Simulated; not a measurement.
Species: Rg. Configuration: [Rn] 5f14 6d10 7s1 (a chosen configuration; the ground configuration is not known).

Calculated with a radial shooting solver on a logarithmic mesh with Libxc functionals: scalar-relativistic Kohn-Sham, PBE, spin-polarised, spherical densities, point nucleus; open shells are filled with parallel spins first (spin-orbit coupling, left out, can overturn this in heavy ions).

Energy parts (eV):
part                       energy
total                 -1249657.03
kinetic                1671077.80
electron-nucleus      -3348178.05
Hartree                 445756.29
exchange-correlation    -18313.07

Orbitals (lengths in bohr, moments of r in powers of bohr; <r^-3> diverges for s and p1/2; r(90%) holds 90 % of the orbital's charge):
| orbital | occ. | eigenvalue (eV) | <r> | r(90%) | <r^-3> | <r^4> |
|---|---|---|---|---|---|---|
| 1s up | 1 | -188950.9 | 0.009892 | 0.0189 | - | 6.430e-08 |
| 1s down | 1 | -188950.8 | 0.009892 | 0.0189 | - | 6.430e-08 |
| 2s up | 1 | -38301.35 | 0.04162 | 0.0659 | - | 7.886e-06 |
| 2s down | 1 | -38301.34 | 0.04162 | 0.0659 | - | 7.886e-06 |
| 2p up | 3 | -28724.46 | 0.04206 | 0.0692 | 111500 | 9.648e-06 |
| 2p down | 3 | -28724.46 | 0.04206 | 0.0692 | 111500 | 9.648e-06 |
| 3s up | 1 | -10225.07 | 0.1088 | 0.161 | - | 0.0002819 |
| 3s down | 1 | -10225.07 | 0.1088 | 0.161 | - | 0.0002819 |
| 3p up | 3 | -7672.863 | 0.1187 | 0.178 | 29240 | 0.0004214 |
| 3p down | 3 | -7672.856 | 0.1187 | 0.178 | 29240 | 0.0004214 |
| 3d up | 5 | -6141.103 | 0.1095 | 0.169 | 2591 | 0.0003396 |
| 3d down | 5 | -6141.097 | 0.1095 | 0.169 | 2591 | 0.0003396 |
| 4s up | 1 | -2898.461 | 0.2322 | 0.332 | - | 0.005285 |
| 4s down | 1 | -2898.451 | 0.2322 | 0.332 | - | 0.005285 |
| 4p up | 3 | -2074.943 | 0.2612 | 0.376 | 8453 | 0.008661 |
| 4p down | 3 | -2074.931 | 0.2612 | 0.376 | 8453 | 0.008661 |
| 4d up | 5 | -1491.973 | 0.2698 | 0.397 | 705.3 | 0.01055 |
| 4d down | 5 | -1491.961 | 0.2698 | 0.397 | 705.3 | 0.01055 |
| 4f up | 7 | -946.5144 | 0.2564 | 0.390 | 165.4 | 0.009664 |
| 4f down | 7 | -946.5027 | 0.2564 | 0.390 | 165.4 | 0.009664 |
| 5s up | 1 | -739.3766 | 0.4595 | 0.646 | - | 0.07724 |
| 5s down | 1 | -739.3634 | 0.4595 | 0.646 | - | 0.07724 |
| 5p up | 3 | -467.1678 | 0.5332 | 0.754 | 2392 | 0.1430 |
| 5p down | 3 | -467.1513 | 0.5332 | 0.754 | 2392 | 0.1430 |
| 5d up | 5 | -256.1568 | 0.6028 | 0.868 | 175.4 | 0.2480 |
| 5d down | 5 | -256.1320 | 0.6028 | 0.868 | 175.4 | 0.2480 |
| 5f up | 7 | -62.9975 | 0.7302 | 1.10 | 29.25 | 0.6576 |
| 5f down | 7 | -62.9675 | 0.7301 | 1.10 | 29.25 | 0.6563 |
| 6s up | 1 | -127.3843 | 0.9463 | 1.33 | - | 1.400 |
| 6s down | 1 | -127.3576 | 0.9462 | 1.33 | - | 1.399 |
| 6p up | 3 | -56.0611 | 1.200 | 1.72 | 457.5 | 3.836 |
| 6p down | 3 | -55.9862 | 1.198 | 1.71 | 458.8 | 3.798 |
| 6d up | 5 | -6.5089 | 1.868 | 2.90 | 16.53 | 33.41 |
| 6d down | 5 | -6.1185 | 1.855 | 2.88 | 16.91 | 32.80 |
| 7s up | 1 | -8.7717 | 2.550 | 3.77 | - | 88.14 |
| 7s down | 0 | -8.1461 | 2.562 | 3.80 | - | 91.57 |

The highest occupied level is 6d down at -6.119 eV. The configuration is held as typed, so some empty levels lie below it. Summed over all electrons, <r^2> = 78.19 bohr^2, which gives a Langevin (diamagnetic) susceptibility term of -61.9 x 10^-6 cm^3/mol. Spin moment in Bohr magnetons: 1. The density falls to 0.001 e/bohr^3 at r = 4.35 bohr.

Run time: the run behind this took 0.43 s of wall time on one thread (processor not recorded).
